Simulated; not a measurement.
[closo-1-(Et)B7H6]2- (C₂H₁₁B₇²⁻), relaxed as a singlet with RKS PBE-D4/def2-SVPD, starting from the GFN2-xTB geometry. Force threshold 0.02 eV/Å.

A multiply charged anion in the gas phase is held together partly by the finite basis. The highest occupied level of the charge -2 singlet lies above zero (up to 3.46 eV). The electron is either unbound and held by the finite basis, or the level is raised by self-interaction error.

Start:

```xyz
20

B    -0.321   -1.853   -0.289
B    -0.371   -0.689   -1.438
B     0.114   -0.177    0.225
B    -1.569    0.251    0.727
B    -1.147    0.609   -0.812
B    -1.897   -1.006   -0.525
B    -1.058   -1.269    1.051
C     1.566    0.427    0.763
C     1.989    1.700    0.026
H     0.191   -2.989   -0.413
H     0.092   -0.779   -2.600
H     2.381   -0.310    0.647
H     1.537    0.662    1.841
H     2.957    2.114    0.372
H     2.073    1.496   -1.041
H     1.229    2.469    0.155
H    -2.184    1.004    1.520
H    -1.381    1.687   -1.409
H    -2.992   -1.461   -0.932
H    -1.209   -1.886    2.132
```

| step | energy (eV) | largest force component (eV/Å) | SCF passes |
| --- | --- | --- | --- |
| 1 | -6973.0368 | 1.297 | 20 |
| 2 | -6973.1514 | 0.535 | 20 |
| 3 | -6973.1750 | 0.044 | 21 |
| 4 | -6973.1754 | 0.015 | 22 |

Force components are those of the run's own axes.

End:

```xyz
20

B    -0.305   -1.876   -0.290
B    -0.353   -0.686   -1.458
B     0.127   -0.176    0.238
B    -1.578    0.265    0.752
B    -1.143    0.637   -0.815
B    -1.897   -1.005   -0.527
B    -1.059   -1.287    1.077
C     1.547    0.424    0.757
C     1.982    1.696    0.014
H     0.211   -2.988   -0.411
H     0.115   -0.764   -2.595
H     2.343   -0.350    0.649
H     1.486    0.643    1.850
H     2.958    2.117    0.365
H     2.065    1.494   -1.075
H     1.208    2.485    0.121
H    -2.170    1.009    1.535
H    -1.358    1.702   -1.394
H    -2.976   -1.448   -0.934
H    -1.203   -1.891    2.141
```

By distances, no bond broke or formed. The bond that changes most is B3–C8, from 1.66 to 1.63 Å (atoms count from 1).

No frequencies were taken in this run, so the end may be a saddle point.

It took 14 s on 4 threads of Arm Neoverse V2 on a shared host.
